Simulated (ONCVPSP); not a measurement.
## Building the ONCV potential for beryllium (Be) (PBE, non-relativistic).

```json
{
 "Element": "beryllium (Be)",
 "Generator": "ONCVPSP 4.0.1",
 "Type": "optimised norm-conserving Vanderbilt (ONCV)",
 "Functional": "PBE",
 "Relativity": "non-relativistic",
 "Frozen core": "none",
 "Valence charge": "4",
 "Reference configuration": "1s2 2s1.75 (charge +0.25)",
 "Partial waves": "1s+2s: rc 0.65 bohr, ncon 4, nbas 7, qcut 19.8 1/bohr, 2 projectors; p scattering state at 0.04 Ha: rc 0.55 bohr, ncon 4, nbas 7, qcut 17.9 1/bohr, 2 projectors, debl 1.7 Ha; d scattering state at 0.07 Ha: rc 0.70 bohr, ncon 4, nbas 7, qcut 14 1/bohr, 1 projector",
 "Local potential": "polynomial inside 0.45 bohr (lpopt 5, dvloc0 3 Ha)",
 "Core correction": "none"
}
```

Results:

```json
{
  "Cutoffs needed": "132 Ha and 156 Ha (the cutoffs (Ha) at which the residual kinetic energy of the hardest occupied pseudo-wave falls to 1 and 0.1 mHa per electron)",
  "Ghost test": "no bound ghost flagged; no localised positive-energy state flagged",
  "Largest excitation error": "+1.6 meV (all-electron minus pseudo) for 1s2 2s0, out of 4 test configurations"
}
```

Generation and tests took about 2 s on one core of a shared server CPU.
